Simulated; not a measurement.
All-electron atom: the caesium ion Cs+ in [Xe]. Calculated with a radial shooting solver on a logarithmic mesh with Libxc functionals: Dirac Kohn-Sham, BLYP, spin-unpolarised, spherical densities, finite nucleus; Fermi nuclear charge, rms radius 4.7859 fm.

Normalised radial functions P(r) = r R(r) (large component), r in bohr:

```
   r/bohr * 4p1/2, o 5p3/2 (the largest magnitude, 1.35, reaches the edge; | marks zero, & curves that meet)
 0.002127                             &
 0.002836                             &
 0.003753                             &
 0.005006                             o*
 0.006623                             o*
 0.008763                             o *
  0.01169                             |o*
  0.01546                             |o *
  0.02063                             |o   *
  0.02729                             | o    *
   0.0364                             |  o     *
  0.04816                             |  o      *
  0.06372                             |  o      *
  0.08499                             | o   *
   0.1125                             &
     0.15                    *     o  |
   0.1984              *         o    |
   0.2647                 *       o   |
   0.3502                             o*
   0.4634                             |     o          *
    0.618                             |       o                  *
   0.8177                             |  o                    *
    1.091                       o     |            *
    1.443               o             |    *
    1.925             o               |*
    2.547                 o           *
     3.37                      o      *
    4.494                          o  *
    5.946                            o*
```

4p1/2: eigenvalue -175.20 eV, 2 radial nodes at r = 0.111, 0.346 bohr, <r> = 0.721 bohr, 90 % of the charge inside 1.05 bohr. 5p3/2: eigenvalue -17.952 eV, 3 radial nodes at r = 0.116, 0.347, 0.900 bohr, <r> = 2.11 bohr, 90 % of the charge inside 3.12 bohr.

Time and hardware: the run behind this took 0.13 s on one thread (processor not recorded).
